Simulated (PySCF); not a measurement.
PySCF input:

```python
from pyscf import gto, scf, dft

mol = gto.M(
    atom='''
    Ba   -0.01060137    0.50276458    0.12137069
    Cl    1.80171731   -0.38564381   -1.87680956
    Cl   -1.76679514   -1.27052188    1.47700023
    ''',
    basis='def2-tzvpd',
    ecp='def2-tzvp',
    charge=-1,
    spin=1,
    verbose=4,
)

mf = dft.UKS(mol, xc='m06l').density_fit(auxbasis='def2-universal-jkfit')
mf.grids.level = 4
mf.conv_tol = 1e-9
mf.max_cycle = 100
mf.max_memory = 1500
mf.kernel()
if not mf.converged:
    mf = mf.newton()
    mf.kernel(mf.make_rdm1())
for _ in range(2):
    mo, _, stable, _ = mf.stability(return_status=True)
    if stable:
        break
    mf.kernel(mf.make_rdm1(mo, mf.mo_occ))
mf.analyze()
```

### Question
Predict the final energy.

### Answer
-946.11815 Eh (M06-L/def2-TZVPD).
